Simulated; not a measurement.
Reactions of CH$_{6}$N$_{2}$OSi, SMILES `NC(O)=N[SiH3]`.

Isolated molecules relaxed with PBE0-D4/def2-TZVP; ΔE leaves out vibrations. CCSD(T)/CBS adds triple-zeta CCSD(T) − MP2 to the extrapolated MP2 energy (def2 sets, frozen cores). Double bonds are as drawn, so ΔE can hold a change between cis and trans. DFT in def2-TZVPP. B3LYP here is the variant with VWN-RPA as its local correlation; programs differ in this. def2 core potentials past Kr. For Ge, Sn outer-core shells are correlated without core-valence functions, which leaves a few kJ/mol of doubt a bond. Scalar relativity is left out up to krypton. One conformer a species, not always the lowest.

| reaction | MP2/CBS(def2) (kJ/mol) | ωB97X-V (kJ/mol) | PBE-D4 (kJ/mol) | B3LYP-D4 (kJ/mol) |
| --- | --- | --- | --- | --- |
| `N/C(O)=N\[SiH3]` + `[BH2][SnH2][CH3]` → `[BH2][SnH]([CH3])[SiH3]` + `N=C(N)O` | 33 | 37 | 21 | 36 |
| `N/C(O)=N\[SiH3]` + `BN[SiH2]F` → `BN([SiH3])[SiH2]F` + `N=C(N)O` | 28 | 29 | 33 | 32 |
| `N/C(O)=N\[SiH3]` + `BN[SiH2]Cl` → `BN([SiH3])[SiH2]Cl` + `N=C(N)O` | 25 | 28 | 31 | 30 |
| `N/C(O)=N\[SiH3]` + `OC[SiH2]S` → `[SiH3]OC[SiH2]S` + `N=C(N)O` | -20 | -20 | -14 | -21 |
| `N/C(O)=N\[SiH3]` + `[CH3][Ge][OH]` → `[CH3][Ge][O][SiH3]` + `N=C(N)O` | -31 | -30 | -21 | -30 |
| `N/C(O)=N\[SiH3]` + `OC(S)S` → `OC(S)S[SiH3]` + `N=C(N)O` | 6 | 9 | 3 | 11 |

(1) Give the CCSD(T)/CBS values in the same order. (An estimate is asked.)

Largest T1 diagnostic: 0.014, for `[CH3][Ge][OH]`.

Results:

(1) The calculation gave: 30, 25, 24, -22, -33, 6 kJ/mol.

Wall-clock times of runs on species here (7 to 13 atoms): PBE-D4/def2-TZVPP single point (14 runs), 1.6 to 4.9 s each; B3LYP-D4/def2-TZVPP single point (14 runs), 2.7 to 10 s each; PBE0-D4/def2-TZVP relaxation (14 runs), 15 to 76 s each; PBE0-D4/def2-TZVP vibrational analysis (10 runs), 60 s to 7.9 min each. They ran on 2 to 4 threads of various Arm Neoverse and Intel Xeon processors (where recorded). Some hosts were shared, so the times are rough. The program was a development build.
